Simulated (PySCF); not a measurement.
Geometries of 5 isomers of C4H9FGe, from PBE0-D3(BJ)/def2-SVP geometry optimisation, gas phase in PySCF 2.14.0. One conformer each, no zero-point energy, no frequencies.

Question: Which isomer lies lowest at this level?
A.
```xyz
15
angstrom
F     -0.002   -0.822   -1.979
C      0.206   -1.039   -0.623
C      1.045    0.117   -0.091
C      0.244    1.422   -0.184
Ge    -1.612    0.855    0.176
C     -1.153   -1.063    0.061
H      0.740   -2.001   -0.529
H      1.306   -0.106    0.958
H      1.992    0.171   -0.651
H      0.606    2.190    0.513
H      0.299    1.840   -1.201
H     -2.116    1.247    1.580
H     -2.628    1.330   -0.877
H     -1.863   -1.679   -0.507
H     -1.066   -1.484    1.074
```
B.
```xyz
15
angstrom
C      2.186    0.216    0.123
Ge     0.529   -0.075   -0.852
C     -0.785   -1.281    0.025
C     -1.417   -0.033    0.656
F     -0.778    0.207    1.865
C     -1.005    1.073   -0.324
H      2.841   -0.664    0.046
H      2.727    1.091   -0.267
H      1.940    0.387    1.180
H      0.772   -0.277   -2.364
H     -0.491   -2.049    0.754
H     -1.452   -1.731   -0.728
H     -2.498   -0.102    0.879
H     -1.722    1.169   -1.153
H     -0.867    2.054    0.152
```
C.
```xyz
15
angstrom
C     -1.619    0.450   -0.652
C     -0.550    0.519    0.425
Ge     1.272    0.930   -0.275
C      1.196   -1.045   -0.103
C      0.006   -0.856    0.846
F      0.499   -0.744    2.134
H     -1.935    1.456   -0.964
H     -1.269   -0.073   -1.557
H     -2.515   -0.086   -0.293
H     -0.907    1.074    1.306
H      2.240    1.666    0.664
H      1.353    1.521   -1.698
H      0.889   -1.494   -1.059
H      2.020   -1.632    0.324
H     -0.739   -1.675    0.854
```
D.
```xyz
15
angstrom
F     -1.163    1.415    1.255
C     -0.525    1.223    0.035
C     -0.937   -0.123   -0.536
C     -0.231   -1.242    0.237
C      1.282   -0.988    0.239
Ge     1.423    0.976    0.372
H     -0.798    2.060   -0.626
H     -0.638   -0.154   -1.599
H     -2.035   -0.228   -0.505
H     -0.610   -1.233    1.272
H     -0.481   -2.231   -0.181
H      1.801   -1.515    1.052
H      1.741   -1.311   -0.709
H      2.314    1.598   -0.721
H      1.833    1.503    1.757
```
E.
```xyz
15
angstrom
C      1.983    0.788   -1.018
Ge     0.589    0.564    0.327
C     -1.303    0.563   -0.276
C     -1.512   -0.700    0.570
F     -1.898   -0.302    1.839
C     -0.090   -1.271    0.664
H      2.101    1.847   -1.290
H      1.731    0.217   -1.923
H      2.947    0.422   -0.632
H      0.887    1.406    1.582
H     -1.352    0.341   -1.354
H     -2.004    1.374   -0.040
H     -2.287   -1.401    0.208
H      0.141   -1.915   -0.199
H      0.106   -1.824    1.593
```

Answer: A. That is `F[C@H]1C[CH2][GeH2][CH2]1`, 7.2 kcal/mol below the next.

```csv
SMILES,atoms numbered as above,E (Eh),relative (kcal/mol),relative (kJ/mol),dipole (D)
F[C@H]1C[CH2][GeH2][CH2]1,[F:1][C@H:2]1[CH2:3][CH2:4][GeH2:5][CH2:6]1,-2333.70210,0.0,0.0,1.64
F[C@@H]1CC[CH2][GeH2]1,[F:1][C@@H:2]1[CH2:3][CH2:4][CH2:5][GeH2:6]1,-2333.69056,7.2,30.3,1.70
[CH3][Ge@H]1[CH2][C@@H](F)[CH2]1,[CH3:1][Ge@H:2]1[CH2:3][C@@H:4]([F:5])[CH2:6]1,-2333.68085,13.3,55.8,1.23
[CH3][Ge@H]1[CH2][C@H](F)[CH2]1,[CH3:1][Ge@H:2]1[CH2:3][C@H:4]([F:5])[CH2:6]1,-2333.67982,14.0,58.5,2.32
C[C@@H]1[GeH2][CH2][C@H]1F,[CH3:1][C@@H:2]1[GeH2:3][CH2:4][C@H:5]1[F:6],-2333.66995,20.2,84.4,1.71
```

As drawn, the highest has a four-membered ring, which the lowest lacks.

Time and hardware: 5 timed runs behind this (PBE0-D3(BJ)/def2-SVP geometry optimisation; inputs of 15 atoms) needed 62 s to 2.6 min of wall time each (median 1.7 min), on one thread of various Arm Neoverse processors. The hosts were shared with other jobs.
